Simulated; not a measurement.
Species: neutral hydrogen. Configuration: 1s1. Calculated with a radial shooting solver on a logarithmic mesh with Libxc functionals: non-relativistic Kohn-Sham, exchange-only PBE, spin-polarised, spherical densities, point nucleus; open shells are filled with parallel spins first.

Normalised radial functions P(r) = r R(r), r in bohr:

```
   r/bohr * 1s up (the largest magnitude, 0.723, reaches the edge; | marks zero)
   0.1083 |              *
    0.126 |                *
   0.1467 |                   *
   0.1708 |                     *
   0.1989 |                        *
   0.2315 |                           *
   0.2695 |                               *
   0.3138 |                                  *
   0.3653 |                                      *
   0.4286 |                                          *
    0.499 |                                             *
   0.5809 |                                                *
   0.6763 |                                                   *
   0.7873 |                                                     *
   0.9166 |                                                      *
    1.067 |                                                      *
    1.242 |                                                     *
    1.446 |                                                  *
    1.697 |                                             *
    1.976 |                                        *
      2.3 |                                  *
    2.677 |                            *
    3.117 |                     *
    3.629 |               *
    4.224 |          *
    4.918 |      *
    5.725 |   *
```

1s up: eigenvalue -7.372 eV, 0 radial nodes, <r> = 1.55 bohr, 90 % of the charge inside 2.81 bohr.

Cost: the calculation behind this took 0.05 s on one thread (processor not recorded).
